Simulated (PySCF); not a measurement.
Species: C₄H₄F₂O.
SMILES with atom numbers: `[CH3:1][O:2][C:3]1=[C:4]([F:5])[C@@H:6]1[F:7]` (hydrogens: H8, H9, H10 on C1; H11 on C6)

The same species was optimised twice, with GFN2-xTB and with PBE0-D3(BJ)/def2-SVP (PySCF), and the same property calculations (PySCF, gas phase) were run on both structures.

| coordinate | GFN2-xTB | PBE0-D3(BJ)/def2-SVP | change |
| --- | --- | --- | --- |
| C4–C6 (Å) | 1.474 | 1.455 | -0.019 |
| C4–F5 (Å) | 1.323 | 1.307 | -0.016 |
| C3–C6 (Å) | 1.501 | 1.486 | -0.015 |
| C6–F7 (Å) | 1.389 | 1.382 | -0.007 |
| C1–O2 (Å) | 1.423 | 1.419 | -0.004 |
| C3=C4 (Å) | 1.307 | 1.304 | -0.003 |
| O2–C3 (Å) | 1.317 | 1.315 | -0.002 |
| C4–C6–F7 (°) | 119.0 | 120.5 | +1.5 |
| C3–C6–F7 (°) | 118.0 | 118.8 | +0.8 |
| C1–O2–C3 (°) | 115.6 | 114.8 | -0.8 |
| C3–C6–C4 (°) | 52.1 | 52.6 | +0.5 |
| C4–C3–C6 (°) | 62.9 | 62.5 | -0.4 |
| C3–C4–F5 (°) | 149.7 | 150.0 | +0.3 |
| O2–C3–C4 (°) | 151.8 | 152.1 | +0.3 |
| F5–C4–C6 (°) | 145.2 | 145.0 | -0.2 |
| C1–O2–C3–C4 (°) | -179 | 179 | -2 |

Rotational constants: A = 3777, B = 1956, C = 1362 MHz (GFN2-xTB) against A = 3821, B = 1981, C = 1376 MHz (PBE0-D3(BJ)/def2-SVP). Point groups within 0.08 Å: C1 and C1.

On the GFN2-xTB structure: lowest singlet, TDDFT (eV) 6.61 [wB97X-D/def2-SVPD]; lowest triplet, Tamm–Dancoff (eV) 5.22 [wB97X-D/def2-SVPD]; isotropic polarisability (au) 52.1 [wB97X-D/def2-SVPD]; HOMO (eV) -9.25 [wB97X-D/def2-SVPD]; LUMO (eV) 1.89 [wB97X-D/def2-SVPD]; dipole (D) 3.16 [wB97X-D/def2-SVPD]; HOMO (eV) -7.28 [PBE0/pcSseg-1]; LUMO (eV) 0.93 [PBE0/pcSseg-1]; dipole (D) 3.17 [PBE0/pcSseg-1]; GIAO shielding of C1 (ppm) 126.8 [PBE0/pcSseg-1]; GIAO shielding of O2 (ppm) 260.7 [PBE0/pcSseg-1]; GIAO shielding of C3 (ppm) 70.9 [PBE0/pcSseg-1]; GIAO shielding of C4 (ppm) 66.2 [PBE0/pcSseg-1]; GIAO shielding of F5 (ppm) 339.9 [PBE0/pcSseg-1]; GIAO shielding of C6 (ppm) 107.9 [PBE0/pcSseg-1]; GIAO shielding of F7 (ppm) 311.3 [PBE0/pcSseg-1].

Task: What do these properties become on the PBE0-D3(BJ)/def2-SVP structure?

Result: 
```json
{"property": "lowest singlet, TDDFT (eV)", "level": "wB97X-D/def2-SVPD", "on GFN2-xTB": "6.61", "on PBE0-D3(BJ)/def2-SVP": "6.62", "change": "+0.01"}
{"property": "lowest triplet, Tamm–Dancoff (eV)", "level": "wB97X-D/def2-SVPD", "on GFN2-xTB": "5.22", "on PBE0-D3(BJ)/def2-SVP": "5.22", "change": "0.00"}
{"property": "isotropic polarisability (au)", "level": "wB97X-D/def2-SVPD", "on GFN2-xTB": "52.1", "on PBE0-D3(BJ)/def2-SVP": "51.9", "change": "-0.2"}
{"property": "HOMO (eV)", "level": "wB97X-D/def2-SVPD", "on GFN2-xTB": "-9.25", "on PBE0-D3(BJ)/def2-SVP": "-9.22", "change": "+0.03"}
{"property": "LUMO (eV)", "level": "wB97X-D/def2-SVPD", "on GFN2-xTB": "1.89", "on PBE0-D3(BJ)/def2-SVP": "1.91", "change": "+0.02"}
{"property": "dipole (D)", "level": "wB97X-D/def2-SVPD", "on GFN2-xTB": "3.16", "on PBE0-D3(BJ)/def2-SVP": "2.97", "change": "-0.19"}
{"property": "energy, GFN2-xTB geometry as zero (kcal/mol)", "level": "wB97X-D/def2-SVPD", "on GFN2-xTB": "0.0", "on PBE0-D3(BJ)/def2-SVP": "-0.3", "change": "-0.3"}
{"property": "HOMO (eV)", "level": "PBE0/pcSseg-1", "on GFN2-xTB": "-7.28", "on PBE0-D3(BJ)/def2-SVP": "-7.26", "change": "+0.02"}
{"property": "LUMO (eV)", "level": "PBE0/pcSseg-1", "on GFN2-xTB": "0.93", "on PBE0-D3(BJ)/def2-SVP": "0.92", "change": "-0.01"}
{"property": "dipole (D)", "level": "PBE0/pcSseg-1", "on GFN2-xTB": "3.17", "on PBE0-D3(BJ)/def2-SVP": "2.97", "change": "-0.20"}
{"property": "energy, GFN2-xTB geometry as zero (kcal/mol)", "level": "PBE0/pcSseg-1", "on GFN2-xTB": "0.0", "on PBE0-D3(BJ)/def2-SVP": "-0.4", "change": "-0.4"}
{"property": "GIAO shielding of C1 (ppm)", "level": "PBE0/pcSseg-1", "on GFN2-xTB": "126.8", "on PBE0-D3(BJ)/def2-SVP": "126.3", "change": "-0.5"}
{"property": "GIAO shielding of O2 (ppm)", "level": "PBE0/pcSseg-1", "on GFN2-xTB": "260.7", "on PBE0-D3(BJ)/def2-SVP": "262.9", "change": "+2.2"}
{"property": "GIAO shielding of C3 (ppm)", "level": "PBE0/pcSseg-1", "on GFN2-xTB": "70.9", "on PBE0-D3(BJ)/def2-SVP": "71.9", "change": "+1.0"}
{"property": "GIAO shielding of C4 (ppm)", "level": "PBE0/pcSseg-1", "on GFN2-xTB": "66.2", "on PBE0-D3(BJ)/def2-SVP": "68.3", "change": "+2.1"}
{"property": "GIAO shielding of F5 (ppm)", "level": "PBE0/pcSseg-1", "on GFN2-xTB": "339.9", "on PBE0-D3(BJ)/def2-SVP": "344.5", "change": "+4.6"}
{"property": "GIAO shielding of C6 (ppm)", "level": "PBE0/pcSseg-1", "on GFN2-xTB": "107.9", "on PBE0-D3(BJ)/def2-SVP": "109.9", "change": "+2.0"}
{"property": "GIAO shielding of F7 (ppm)", "level": "PBE0/pcSseg-1", "on GFN2-xTB": "311.3", "on PBE0-D3(BJ)/def2-SVP": "314.6", "change": "+3.3"}
```

The heavy atoms differ by 0.023 Å rms after alignment. Among bonds between heavy atoms C4–C6 changes most (-0.019 Å). Changes are differences of the printed values. Neither structure is proved a minimum here.

Shape of the structure used: `[CH3:1][O:2][C:3]1=[C:4]([F:5])[C@@H:6]1[F:7]`: C1–O2–C3–C4 179°.

The pairwise dispersion term of wB97X-D wasn't added to the energies; at a given geometry it leaves orbitals and properties as they are.

Wall time of the runs with 11 atoms in the input: PBE0/pcSseg-1 NMR shielding (2 runs), 11 to 12 s each; TDDFT wB97X-D/def2-SVPD (2 runs), 30 to 42 s each; PBE0-D3(BJ)/def2-SVP geometry optimisation, 46 s. They ran on one thread (processor not recorded). Each time covers all that its run computed.
